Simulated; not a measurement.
An input meant for MoO2(NH2)2 (MoN2O2H4) (charge 0, singlet).

```yaml
crystal:
  periodic: [true, true, true]
  atoms:
    - {symbol: Mo, position_ang: [0.538075, 0.000745, 0.370950]}
    - {symbol: O, position_ang: [0.481739, 0.004022, 2.051472]}
    - {symbol: O, position_ang: [2.088826, -0.000472, -0.279061]}
    - {symbol: N, position_ang: [-0.358306, 1.591808, -0.250299]}
    - {symbol: H, position_ang: [-0.121511, 2.082939, -1.107327]}
    - {symbol: H, position_ang: [-1.074549, 2.085193, 0.274453]}
    - {symbol: N, position_ang: [-0.358300, -1.592796, -0.243928]}
    - {symbol: H, position_ang: [-1.074203, -2.084372, 0.282975]}
    - {symbol: H, position_ang: [-0.121771, -2.087067, -1.099225]}
basis:
  gaussian: {orbitals: def2-mTZVP}
hamiltonian: {xc: {name: wB97}}
scf: {lower_state_search: light}
output: {forces: true}
```

```sh
$ dft run in.yaml --threads 2 --pin off --events-out ev --progress --plain --max-ram 4352MiB
```

It prints (some lines left out):

```
Error: YAML parse error: error: line 2 column 3: crystal: missing field `lattice` (a structure is typed as `lattice` and `atoms`, a molecule's as `atoms` in Å alone, or read from a run's directory, `checkpoint`)
 --> <input>:2:3
1 | crystal:
2 |   periodic: [true, true, true]
3 |   atoms:
4 |     - {symbol: Mo, position_ang: [0.538075, 0.000745, 0.370950]}
```

(1) What is wrong with this run?

## Answers

(1) The species is marked periodic without a cell. The program refused the input.

The calculation behind this (9 atoms in its input) lasted 0.05 s of wall time on 2 threads of Arm Neoverse V1. The host was shared, so the time is rough. The program was a development build.
